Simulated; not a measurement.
The input:
Input:
```yaml
crystal:
  periodic: [false, false, false]
  atoms:
    - {symbol: Cl, position_ang: [-0.00000000, -0.00000000, -1.74625450]}
    - {symbol: I, position_ang: [0.00000000, 0.00000000, 0.56011937]}
basis:
  gaussian:
    orbitals: STO-3G
hamiltonian:
  xc: r2scan
```

Problem. What does this run give for the number of basis functions, total energy?

Solution. 
```
Item                              Result
-------------------------  -------------
number of basis functions             36
total energy               -7308.1959 Eh
```
